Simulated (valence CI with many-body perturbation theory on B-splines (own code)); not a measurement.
**Bk⁶⁶⁺: electric-dipole lines**

Level of theory: relativistic CI+MBPT: three valence electrons over a frozen Dirac-Fock core [Ar] 3d10, a basis of 11 s, 11 p, 10 d, 8 f, 5 g, 2 h functions for each j, with the one-electron correlation potential Σ1 (screened to all orders), the two-electron term Σ2, the three-electron term Σ3, Breit, model QED; selected single and double excitations, second order for the rest, scaled by the run's own slope (own B-spline code, finite nucleus).

The last digits are not significant, and no measured levels were compared; by estimate large intervals hold to a few tenths of a per cent, small ones and those within an open d or f shell to about a per cent.

Lines 51 to 100 of 543 in falling wavelength, among levels below 15547 × 10³ cm⁻¹, chosen from the strongest by gf and those to the six lowest levels. Wavelengths and rates use the calculated energies. Electric multipoles are in the length gauge, E1 and E2 with the static RPA response of the core. Weak lines are less certain than strong ones. Lines between different terms over intervals too small for the method are left out, as are lines whose strength nearly cancels. Where a level lies close to another of its J and parity, the split of strength between their lines is uncertain. The highest levels of a list are the least certain.

Levels are named by their leading jj configuration (3d3/2^4 stands for four electrons in 3d with j = 3/2), which in mixed levels can hold well under half, so a name can repeat and another be missing. Letters in brackets count levels of one name in rising energy.

| λ vac (nm) | Upper | Lower | A (s⁻¹) | S (a.u.) with core polarisation | S without |
| --- | --- | --- | --- | --- | --- |
| 6.864 | (4p1/2 4p3/2^2) J=5/2 | (4s 4p3/2^2) J=5/2 | 6.02e+10 | 5.76e-02 | 6.06e-02 |
| 6.789 | (4p1/2 4p3/2 4d5/2) J=9/2 | (4s 4p3/2 4d5/2) J=9/2 | 5.78e+10 | 8.92e-02 | 9.39e-02 |
| 6.774 | (4p1/2 4p3/2 4d3/2) J=5/2 [b] | (4s 4p3/2 4d3/2) J=7/2 | 9.94e+10 | 9.15e-02 | 9.62e-02 |
| 6.450 | (4p1/2^2 4p3/2) J=3/2 | (4s 4p1/2 4p3/2) J=3/2 [a] | 3.37e+10 | 1.78e-02 | 1.87e-02 |
| 6.037 | (4s 4p1/2 4d3/2) J=3/2 [a] | (4s 4p1/2 4p3/2) J=3/2 [b] | 3.94e+10 | 1.71e-02 | 1.79e-02 |
| 5.692 | (4s 4p1/2 4d3/2) J=5/2 | (4s 4p1/2 4p3/2) J=3/2 [b] | 9.83e+09 | 5.37e-03 | 5.64e-03 |
| 5.578 | (4s 4p1/2 4d3/2) J=3/2 [a] | (4s 4p1/2 4p3/2) J=5/2 | 1.33e+10 | 4.54e-03 | 4.76e-03 |
| 5.357 | (4p1/2 4d3/2 4d5/2) J=9/2 | (4p1/2 4p3/2 4d5/2) J=9/2 | 8.23e+10 | 6.25e-02 | 6.53e-02 |
| 5.282 | (4s 4p1/2 4d3/2) J=5/2 | (4s 4p1/2 4p3/2) J=5/2 | 5.16e+10 | 2.25e-02 | 2.35e-02 |
| 5.268 | (4s 4p1/2 4d3/2) J=3/2 [a] | (4s 4p1/2 4p3/2) J=3/2 [a] | 1.37e+10 | 3.96e-03 | 4.14e-03 |
| 5.232 | (4s 4p1/2 4d3/2) J=1/2 | (4s 4p1/2 4p3/2) J=3/2 [b] | 4.77e+09 | 6.75e-04 | 6.99e-04 |
| 5.152 | (4s 4p1/2 4d3/2) J=3/2 [b] | (4s 4p1/2 4p3/2) J=3/2 [b] | 1.18e+10 | 3.19e-03 | 3.33e-03 |
| 5.003 | (4s 4p1/2 4d3/2) J=5/2 | (4s 4p1/2 4p3/2) J=3/2 [a] | 1.54e+09 | 5.73e-04 | 5.95e-04 |
| 5.001 | (4s^2 4d3/2) J=3/2 | (4s^2 4p3/2) J=3/2 | 2.71e+10 | 6.70e-03 | 6.98e-03 |
| 4.813 | (4s 4p1/2 4d3/2) J=3/2 [b] | (4s 4p1/2 4p3/2) J=5/2 | 1.00e+09 | 2.21e-04 | 2.26e-04 |
| 4.781 | (4s^2 4p3/2) J=3/2 | (4s 4p1/2^2) J=1/2 | 5.82e+08 | 1.26e-04 | 1.31e-04 |
| 4.675 | (4s 4p3/2 4f7/2) J=7/2 [b] | (4s 4p3/2 4d5/2) J=5/2 [b] | 1.27e+11 | 5.13e-02 | 5.33e-02 |
| 4.649 | (4s 4d5/2 4f7/2) J=9/2 | (4s 4d5/2^2) J=9/2 | 7.49e+10 | 3.71e-02 | 3.86e-02 |
| 4.645 | (4s 4p1/2 4d3/2) J=1/2 | (4s 4p1/2 4p3/2) J=3/2 [a] | 1.53e+10 | 1.52e-03 | 1.59e-03 |
| 4.628 | (4p1/2 4p3/2 4f7/2) J=7/2 [c] | (4p1/2 4p3/2 4d5/2) J=5/2 [b] | 8.65e+10 | 3.38e-02 | 3.52e-02 |
| 4.623 | (4p1/2 4p3/2 4f7/2) J=9/2 [b] | (4p1/2 4p3/2 4d5/2) J=7/2 [b] | 1.16e+11 | 5.66e-02 | 5.88e-02 |
| 4.614 | (4s 4p3/2 4f7/2) J=3/2 | (4s 4p3/2 4d5/2) J=1/2 | 2.48e+11 | 4.81e-02 | 5.01e-02 |
| 4.598 | (4s 4p3/2 4f7/2) J=7/2 [a] | (4s 4p3/2 4d5/2) J=7/2 [a] | 9.08e+10 | 3.49e-02 | 3.63e-02 |
| 4.581 | (4s 4p1/2 4d3/2) J=3/2 [b] | (4s 4p1/2 4p3/2) J=3/2 [a] | 3.22e+10 | 6.12e-03 | 6.38e-03 |
| 4.572 | (4p1/2 4p3/2 4f7/2) J=3/2 | (4p1/2 4p3/2 4d5/2) J=1/2 | 1.96e+11 | 3.69e-02 | 3.84e-02 |
| 4.556 | (4s 4d3/2 4f7/2) J=7/2 [b] | (4s 4d3/2 4d5/2) J=5/2 [b] | 1.99e+11 | 7.44e-02 | 7.74e-02 |
| 4.549 | (4p1/2 4p3/2 4f7/2) J=5/2 [b] | (4p1/2 4p3/2 4d5/2) J=3/2 [b] | 1.91e+11 | 5.31e-02 | 5.51e-02 |
| 4.539 | (4s 4p3/2 4f7/2) J=9/2 [b] | (4s 4p3/2 4d5/2) J=7/2 [a] | 1.10e+11 | 5.09e-02 | 5.29e-02 |
| 4.527 | (4s 4d3/2 4f7/2) J=3/2 | (4s 4d3/2 4d5/2) J=1/2 | 3.08e+11 | 5.64e-02 | 5.87e-02 |
| 4.526 | (4s 4d3/2 4f7/2) J=5/2 [b] | (4s 4d3/2 4d5/2) J=3/2 [b] | 1.62e+11 | 4.45e-02 | 4.63e-02 |
| 4.507 | (4s 4p1/2 4f7/2) J=5/2 | (4s 4p1/2 4d5/2) J=3/2 | 4.74e+11 | 1.28e-01 | 1.34e-01 |
| 4.505 | (4s 4p1/2 4f7/2) J=7/2 [b] | (4s 4p1/2 4d5/2) J=5/2 [b] | 3.76e+11 | 1.36e-01 | 1.41e-01 |
| 4.501 | (4s 4p3/2 4f7/2) J=5/2 [b] | (4s 4p3/2 4d5/2) J=3/2 [b] | 2.43e+11 | 6.57e-02 | 6.83e-02 |
| 4.473 | (4s 4p3/2 4f7/2) J=7/2 [a] | (4s 4p3/2 4d5/2) J=5/2 [a] | 2.54e+11 | 8.99e-02 | 9.34e-02 |
| 4.469 | (4s 4p3/2 4f7/2) J=5/2 [a] | (4s 4p3/2 4d5/2) J=3/2 [a] | 3.04e+11 | 8.02e-02 | 8.35e-02 |
| 4.456 | (4s 4d3/2 4f7/2) J=5/2 [b] | (4s 4d3/2 4d5/2) J=5/2 [b] | 1.18e+11 | 3.10e-02 | 3.22e-02 |
| 4.449 | (4s^2 4f7/2) J=7/2 | (4s^2 4d5/2) J=5/2 | 4.84e+11 | 1.68e-01 | 1.75e-01 |
| 4.438 | (4p1/2^2 4f7/2) J=7/2 | (4p1/2^2 4d5/2) J=5/2 | 3.61e+11 | 1.25e-01 | 1.29e-01 |
| 4.435 | (4s 4d3/2 4f7/2) J=7/2 [b] | (4s 4d3/2 4d5/2) J=7/2 [b] | 1.04e+11 | 3.60e-02 | 3.75e-02 |
| 4.434 | (4s 4p1/2 4f7/2) J=7/2 [a] | (4s 4p1/2 4d5/2) J=5/2 [a] | 4.35e+11 | 1.50e-01 | 1.56e-01 |
| 4.427 | (4p1/2 4p3/2 4f7/2) J=7/2 [b] | (4p1/2 4p3/2 4d5/2) J=5/2 [a] | 2.16e+11 | 7.40e-02 | 7.69e-02 |
| 4.423 | (4s 4p1/2 4f7/2) J=9/2 | (4s 4p1/2 4d5/2) J=7/2 | 3.59e+11 | 1.53e-01 | 1.59e-01 |
| 4.417 | (4s 4d3/2 4f7/2) J=5/2 [a] | (4s 4d3/2 4d5/2) J=3/2 [a] | 3.45e+11 | 8.81e-02 | 9.16e-02 |
| 4.408 | (4s 4d3/2 4f7/2) J=7/2 [a] | (4s 4d3/2 4d5/2) J=5/2 [a] | 3.04e+11 | 1.03e-01 | 1.07e-01 |
| 4.407 | (4p1/2 4p3/2 4f7/2) J=5/2 [a] | (4p1/2 4p3/2 4d5/2) J=3/2 [a] | 4.03e+11 | 1.02e-01 | 1.06e-01 |
| 4.401 | (4s 4d3/2 4f7/2) J=9/2 [b] | (4s 4d3/2 4d5/2) J=7/2 [b] | 3.06e+11 | 1.29e-01 | 1.34e-01 |
| 4.383 | (4s 4p3/2 4f7/2) J=9/2 [c] | (4s 4p3/2 4d5/2) J=7/2 [b] | 3.38e+11 | 1.40e-01 | 1.46e-01 |
| 4.361 | (4s 4d3/2 4f7/2) J=9/2 [a] | (4s 4d3/2 4d5/2) J=7/2 [a] | 3.02e+11 | 1.23e-01 | 1.28e-01 |
| 4.350 | (4s 4p3/2 4f7/2) J=3/2 | (4s 4p3/2 4d5/2) J=3/2 [a] | 2.63e+11 | 4.27e-02 | 4.45e-02 |
| 4.323 | (4s 4p3/2 4f7/2) J=5/2 [a] | (4s 4p3/2 4d5/2) J=5/2 [a] | 1.83e+11 | 4.37e-02 | 4.56e-02 |

The calculation behind this took 83 s (wall time) on one thread of Arm Neoverse V2. The host was shared with other jobs, which can slow a run.
